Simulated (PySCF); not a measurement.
First-order multiplets

Atom-mapped SMILES (the numbers label the heavy atoms): `[CH3:1][O:2][C:3](=[O:4])[C:5]([F:6])=[C:7]([F:8])[F:9]`. Hydrogens are named by the atom that carries them.

- shielding tensors at PBE/pcSseg-2 (GIAO)
- B3LYP/pcJ-1 coupling constants (spin–dipole term only in couplings to heteroatoms)
- PBE0-D3(BJ)/def2-SVP structure
- run in PySCF 2.14
- averaged over atoms made equivalent by symmetry, fast rotation or ring inversion, non-relativistic Hamiltonian, one conformer, no solvent

Chemical shifts δ = σref − σ; $^{19}$F vs CFCl3; TMS for $^{13}$C, all at this level.

Spectrometer: 800 MHz for $^{1}$H. First-order analysis; couplings under 1 Hz (under 4 Hz in carbon signals) are ignored, and nearly equal couplings are merged; the smaller ones broaden or split the lines further.

Task: What pattern does F8 show ($^{19}$F)?

Result: A doublet of doublets at δ -92.9: 111.9 Hz to F9 (1 × $^{19}$F, 2 bonds away), 71.1 Hz to F6 (1 × $^{19}$F, 3 bonds away). Lines in Hz from the centre (relative intensity): +91.5 (1), +20.4 (1), -20.4 (1), -91.5 (1). The outer lines are 183.0 Hz apart, the sum of the couplings kept, or 0.243 ppm at this field.

Task: What pattern does F9 show ($^{19}$F)?

Result: A doublet of doublets at δ -103.7: 148.2 Hz to F6 (1 × $^{19}$F, 3 bonds away), 111.9 Hz to F8 (1 × $^{19}$F, 2 bonds away). Lines in Hz from the centre (relative intensity): +130.1 (1), +18.1 (1), -18.1 (1), -130.1 (1). The outer lines are 260.1 Hz apart, the sum of the couplings kept, or 0.346 ppm at this field.

Task: What pattern does F6 show ($^{19}$F)?

Result: A doublet of doublets at δ -207.7: 148.2 Hz to F9 (1 × $^{19}$F, 3 bonds away), 71.1 Hz to F8 (1 × $^{19}$F, 3 bonds away). Lines in Hz from the centre (relative intensity): +109.7 (1), +38.5 (1), -38.5 (1), -109.7 (1). The outer lines are 219.3 Hz apart, the sum of the couplings kept, or 0.291 ppm at this field.

Task: What pattern does C5 show in the proton-coupled $^{13}$C spectrum?

Result: A doublet of doublets of doublets at δ 131.5: 329.2 Hz to F6 (1 × $^{19}$F, 1 bond away), 28.6 Hz to F9 (1 × $^{19}$F, 2 bonds away), 21.8 Hz to F8 (1 × $^{19}$F, 2 bonds away). Lines in Hz from the centre (relative intensity): +189.8 (1), +168.0 (1), +161.2 (1), +139.4 (1), -139.4 (1), -161.2 (1), -168.0 (1), -189.8 (1). The outer lines are 379.6 Hz apart, the sum of the couplings kept, or 1.887 ppm at this field.

Wall time of the runs with 12 atoms in the input: B3LYP/pcJ-1 indirect spin-spin coupling, 61 s; PBE/pcSseg-2 NMR shielding, 91 s. They ran on one thread (processor not recorded). This isn't a like-for-like benchmark.
